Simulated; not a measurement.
Born–Oppenheimer molecular dynamics of F$_{4}$H$_{4}$OW (10 atoms, charge 0, multiplicity 1). It starts at the highest image of a converged band. Of that band: The profile has 2 maxima (images 1, 3) with wells between them (image 2): this band takes more than one step, which may be the mechanism or a detour left from its start path. Neighbouring images differ by up to 1.2 eV, so the band resolves the path poorly. A vibrational analysis at the climbing image gives one clearly imaginary mode, 1196i cm⁻¹: a first-order saddle point.

Method: RKS B3LYP-D4/def2-SVP.

```
ensemble                      : NVE (velocity Verlet)
time step                     : 0.5 fs
steps asked                   : 200
starting velocities drawn for : 300 K
seed                          : 10637
```

First frame:

```xyz
10
Properties=species:S:1:pos:R:3
W 0.112 0.167 -0.072
H 0.453 -0.532 1.679
H 1.714 -0.315 0.207
F -0.272 1.761 -0.959
F -1.470 0.480 0.911
F -0.517 -1.581 -0.144
F 0.743 -0.287 -1.780
O 0.909 1.561 1.271
H 1.853 1.760 1.163
H 0.751 0.363 1.813
```

Q: How far do the bonds stretch over the last three quarters of this one trajectory? (Pairs bonded in most of those frames.)

A: 
```
  bond  mean (Å)  spread (Å)  shortest  longest
 W1–H3     1.694       0.019      1.66     1.74
 W1–F4     1.890       0.037      1.83     1.94
 W1–F5     1.869       0.011      1.85     1.89
 W1–F6     1.876       0.031      1.82     1.92
 W1–F7     1.878       0.016      1.85     1.90
 W1–O8     1.876       0.094      1.74     2.03
H2–H10     0.775       0.057      0.69     0.85
 O8–H9     0.974       0.013      0.95     0.99
```

Mean temperature of the second half: 1175 K. The conserved energy stayed within 0.3 meV per atom of its start (net change -0.067 meV per atom), so the integration is sound. The system heated up, since it started high on the potential surface and ran downhill. A run of 0.1 ps of so small a system gives no equilibrium averages. The orbitals stay closed-shell, which can raise the energy where a bond breaks towards radicals; this wasn't checked here.

The run took 8.2 min on 4 threads of Arm Neoverse V1, on a shared host, peak memory 0.31 GiB.
